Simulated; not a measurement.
Consider the redistribution: `[OH][SnH]([F])[F]` + `B[SiH](C)Cl` → `[BH2][SnH]([OH])[F]` + `C[SiH](F)Cl`.

Calculated with an electronic-structure code (gas phase, PBE0-D4/def2-TZVP geometries, no zero-point term in ΔE). CCSD(T)/CBS adds triple-zeta CCSD(T) − MP2 to the extrapolated MP2 energy (def2 sets, frozen cores). DFT in def2-TZVPP. B3LYP here is the variant with VWN-RPA as its local correlation; programs differ in this. def2 core potentials past Kr. For Sn outer-core shells are correlated without core-valence functions, which leaves a few kJ/mol of doubt a bond. Each species was taken in one conformer, which may not be the lowest.

`[OH][SnH]([F])[F]`:

Cartesian coordinates in Å:
```
O -1.445 0.490 0.246
Sn 0.319 -0.290 0.185
F 1.576 1.139 0.152
F 0.540 -1.068 -1.539
H -1.618 1.111 -0.468
H 0.628 -1.383 1.424
```

`B[SiH](C)Cl`:

Z-matrix (Å, degrees):
```
Si
C 1 1.861
Cl 1 2.089 2 109.2
B 1 2.000 2 118.1 3 106.8
H 1 1.487 2 109.9 3 -116.7
H 2 1.094 1 110.0 3 -179.4
H 2 1.092 1 110.8 3 -59.7
H 2 1.092 1 110.9 3 61.1
H 4 1.195 1 121.3 2 158.2
H 4 1.196 1 120.1 2 -29.1
```

`[BH2][SnH]([OH])[F]`:

Cartesian coordinates in Å:
```
B -0.615 -1.279 -1.002
Sn -0.136 0.298 0.521
O 1.756 0.749 0.285
F -1.048 1.938 0.059
H -1.557 -1.144 -1.718
H 0.072 -2.248 -1.082
H -0.489 0.140 2.186
H 2.018 1.546 0.752
```

`C[SiH](F)Cl`:

```xyz
8

C    -0.966   -0.189    0.232
Si    0.760    0.267   -0.226
F     1.411    1.126    0.947
Cl    1.898   -1.416   -0.464
H    -1.569    0.711    0.381
H    -1.425   -0.787   -0.558
H    -0.976   -0.772    1.156
H     0.868    1.061   -1.467
```

```csv
level,ΔE (eV)
LDA (SPW92),-1.05
revPBE-D4,-0.91
PBE0-D4,-1.04
PBE,-0.96
B3LYP,-1.10
CCSD/def2-TZVPP,-1.17
CCSD(T)/def2-TZVPP,-1.14
HF/def2-QZVPP,-1.19
```

(1) What does CCSD(T)/CBS give? (An estimate is asked.)

Largest T1 diagnostic among the species: 0.015.

Results:

(1) The program gave: -1.11 eV. The listed levels differ from it by 0.06, 0.20, 0.07, 0.15, 0.01, -0.06, -0.03, -0.08 eV.

From r2SCAN to r2SCAN0 (25 % exact exchange), in def2-TZVPP and without D4, ΔE moves by −0.07 eV. At CCSD(T), def2-SVP lies +0.12 eV from the extrapolated value and def2-TZVPP −0.03 eV. Leaving LDA and LC-ωPBE aside and taking each functional with its dispersion term where it has one, the values, not all of them listed here, spread over 0.26 eV, from BHLYP-D4 to revPBE-D4. LDA lies −0.09 eV from PBE without D4.

CCSD(T)/CBS has its own doubt, a few kJ/mol and more with outer-core shells, so smaller differences from it don't rank the levels.

Wall times of runs on species here (6 to 10 atoms): revPBE-D4/def2-TZVPP single point (4 runs), 1.6 to 2.9 s each; PBE0-D4/def2-TZVPP single point (4 runs), 2.4 to 4.1 s each; BHLYP-D4/def2-TZVPP single point (4 runs), 2.5 to 4.3 s each; CCSD(T)/def2-SVP single point (4 runs), 2.2 to 6 s each; PBE0-D4/def2-TZVP relaxation (4 runs), 16 s to 2.6 min each; PBE0-D4/def2-TZVP vibrational analysis (4 runs), 77 s to 2.7 min each. They ran on 2 threads of Arm Neoverse V2 (where recorded). Some hosts were shared, so the times are rough. The program was a development build.
